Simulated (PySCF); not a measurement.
**19F chemical shifts**

[PySCF 2.14.0 with density-fitted response routines: geometry: GFN2-xTB; σ from GIAO-PBE0/pcSseg-1; one conformer; relativity neglected; fast rotation and ring inversion assumed for equivalent nuclei; isolated molecule]

Shieldings were converted by a linear fit to measured shifts: 19F: δ = 146.13 − 0.903σ +14.6 on sp3 carbon (rms 6.0 ppm, 223 shifts, 7.0 ppm with the 5 outliers that the fit left out vs CFCl3, solution or neat liquid). A few per cent of atoms miss by over 2 rms, more outside the fitted compound classes.

Q: Give the 19F shifts of `FC(F)[C@@]1(F)[SiH2][C@H]1C[SiH3]`, `O=C/C=C(\F)[SiH2]C1CC1`.

A: 
```csv
compound,environment,δ (ppm)
[F:1][CH:2]([F:3])[C@@:4]1([F:5])[SiH2:6][C@H:7]1[CH2:8][SiH3:9],F3: fluorine of a CF2 group,-112.6
[F:1][CH:2]([F:3])[C@@:4]1([F:5])[SiH2:6][C@H:7]1[CH2:8][SiH3:9],F1: fluorine of a CF2 group,-121.4
[F:1][CH:2]([F:3])[C@@:4]1([F:5])[SiH2:6][C@H:7]1[CH2:8][SiH3:9],F5: fluorine on an sp3 carbon,-196.3
O=C/C=C(\F)[SiH2]C1CC1,vinylic fluorine,-90.5
```

Q: Order these by 19F shift, lowest first.
A. C#C[Si@@H]1[C@H](F)[C@@H]1SC
B. C#C/C(F)=C/[SiH2]OCC
C. C=CCC1=C(F)[C@H]1O[SiH3]
D. C=C(C)[C@]1(O[SiH3])C=C1F

A: A (-237.2 ppm, fluorine on an sp3 carbon), C (-135.0 ppm, vinylic fluorine), D (-115.6 ppm, vinylic fluorine), B (-85.0 ppm, vinylic fluorine).

Timing: 6 timed runs behind this (PBE0/pcSseg-1 NMR shielding; inputs of 15 to 18 atoms) took 52 to 85 s of wall time each (median 78 s), on one thread of Arm Neoverse N1. The hosts were shared, so the times are rough.
